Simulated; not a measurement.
Input:

Input:
```yaml
crystal:
  periodic: [false, false, false]
  atoms:
    - {symbol: Se, position_ang: [-0.07086535, 0.13535602, 0.33303980]}
    - {symbol: F, position_ang: [-1.10807651, -0.97583972, -0.34682015]}
    - {symbol: F, position_ang: [0.03071973, 1.16255553, -0.97360251]}
    - {symbol: F, position_ang: [1.34507034, -0.69806079, 0.06227231]}
basis:
  gaussian:
    orbitals: def2-TZVPD
hamiltonian:
  xc: {name: SVWN5}
total_charge: 1
magnetization: {spin_polarized: true, initial_magnetization: 2}
```

Which total energy does the run end on?

-2695.33876 Eh (SVWN5/def2-TZVPD), for the triplet of SeF₃⁺ (⟨S²⟩ = 2.002) at the given geometry. This is an excited state: the cation's ground state is a closed-shell singlet. The basis has 177 functions.
